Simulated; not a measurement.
Two isomers of C2H8N2Si: A = `N=C([SiH3])CN`, B = `C=N[SiH2]NC`.

Program: an electronic-structure code. Geometries: PBE0-D4/def2-TZVP. ΔE: electronic, gas phase. CBS: MP2 limit from def2 TZ/QZ plus the TZ coupled-cluster correction, frozen cores. Functionals use def2-TZVPP. B3LYP here is the variant with VWN-RPA as its local correlation; programs differ in this. One conformer a species, not always the lowest.

Q: Which isomer does CCSD(T)/CBS put lower? Give the gap. (An estimate is asked.)

A: The calculation gave: B, by 115.2 kJ/mol.

Q: Give E(B) − E(A) in kJ/mol with PBE-D4, ωB97M-V, B3LYP, CCSD/def2-TZVPP, B3LYP-D4, B2PLYP, HF/def2-TZVPP. (Estimate.)

A: Computed: PBE-D4 -99.9, ωB97M-V -114.8, B3LYP -118.5, CCSD/def2-TZVPP -116.5, B3LYP-D4 -117.5, B2PLYP -120.1, HF/def2-TZVPP -134.9. None reverses the order clearly.

Largest T1 diagnostic: 0.012.

From PBE to PBE0 (25 % exact exchange), in def2-TZVPP and without D4, E(B) − E(A) moves by −5.5 kJ/mol. In def2-TZVPP, CCSD(T) changes the Hartree–Fock value by +21.9 kJ/mol (the triples alone add +3.5 kJ/mol) and MP2 changes it by +15.4 kJ/mol.

Wall times of runs on species here (13 atoms): PBE0-D4/def2-TZVPP single point (2 runs), 2.3 to 2.6 s each; CCSD(T)/def2-TZVPP single point (2 runs), 1.7 to 3.1 min each. They ran on 4 threads of Arm Neoverse V2 or Intel Xeon Platinum 8488C. The hosts were shared, and the program was a development build.
